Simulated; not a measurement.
Reactions of CH8O2Si2, SMILES `OC(O)[SiH2][SiH3]`.

Calculated with an electronic-structure code (gas phase, PBE0-D4/def2-TZVP geometries, no zero-point term in ΔE). CBS: MP2 limit from def2 TZ/QZ plus the TZ coupled-cluster correction, frozen cores. This one scheme is used for every species. Functionals use def2-TZVPP. B3LYP here is the variant with VWN-RPA as its local correlation; programs differ in this. One conformer a species, not always the lowest.

| reaction | CCSD(T)/CBS(def2) (kJ/mol) |
| --- | --- |
| `OC(O)[SiH2][SiH3]` + `CC1N[SiH2]1` → `CC1[SiH2]N1[SiH3]` + `OC(O)[SiH3]` | ? |
| `OC(O)[SiH2][SiH3]` → `CO[SiH](O)[SiH3]` | -263 |
| `OC(O)[SiH2][SiH3]` + `C=C=C(O)Cl` → `C=C=C(Cl)O[SiH3]` + `OC(O)[SiH3]` | -82 |
| `OC(O)[SiH2][SiH3]` + `BNC=C` → `BN(C=C)[SiH2][SiH3]` + `OCO` | -59 |
| `OC(O)[SiH2][SiH3]` → `OC(O)[SiH3]` + `[SiH2]` | 238 |

Q: Fill in the missing values. (An estimate is asked.)

A: Computed: `OC(O)[SiH2][SiH3]` + `CC1N[SiH2]1` → `CC1[SiH2]N1[SiH3]` + `OC(O)[SiH3]`: -65.8 kJ/mol.

Largest T1 diagnostic: 0.014, for `[SiH2]`.

Wall times of runs on species here: PBE0-D4/def2-TZVP vibrational analysis (8 runs), 0.9 s to 4.1 min each. They ran on 2 to 4 threads of AMD EPYC 7R43 or Arm Neoverse V1 (where recorded), plus one NVIDIA H100 GPU for one of the runs. Some shared hosts and GPUs; development build.
